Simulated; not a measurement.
Kinetic energies: the exact non-interacting value of the Kohn-Sham orbitals and orbital-free approximations, as 100 (|E| - |E exact|)/|E exact|, negative where the magnitude is too small. Species: Xe3+ [Kr] 4d10 5s2 5p3; Ac2+ [Rn] 7s1; Li+ [He]; Se+ [Ar] 3d10 4s2 4p3; Og [Rn] 5f14 6d10 7s2 7p6. Calculated with a radial shooting solver on a logarithmic mesh with Libxc functionals: non-relativistic Kohn-Sham, r2SCAN, spin-polarised, spherical densities, point nucleus; meta-GGA in the generalised Kohn-Sham scheme. Every spin shell is full or empty, so the densities are truly spherical. Functionals are evaluated on that one density, not self-consistently.

functional,Xe3+,Ac2+,Li+,Se+,Og
exact (hartree),7229.98,23721.2,7.24545,2399.76,46323.2
Thomas-Fermi,-5.18,-4.44,-9.78,-6.00,-4.07
von Weizsacker,-59.43,-65.83,0.00,-52.69,-68.93
TF + vW,+35.38,+29.73,+90.22,+41.32,+26.99
TF + vW/9,-0.67,-0.64,+1.33,-0.74,-0.62
TF + vW/5,+2.93,+2.39,+10.22,+3.47,+2.14
APBEK,+0.11,+0.07,+0.83,+0.10,+0.04
revAPBEK,+0.28,+0.20,+1.72,+0.32,+0.15
LKT,+18.66,+15.31,+60.68,+22.32,+13.76
PG1,+14.64,+11.93,+53.15,+17.65,+10.69
Ernzerhof,-0.41,-0.45,+4.89,-0.38,-0.45

Time and hardware: 5 timed runs behind this took 0.11 to 0.51 s of wall time each (median 0.32 s), on one thread (processor not recorded).
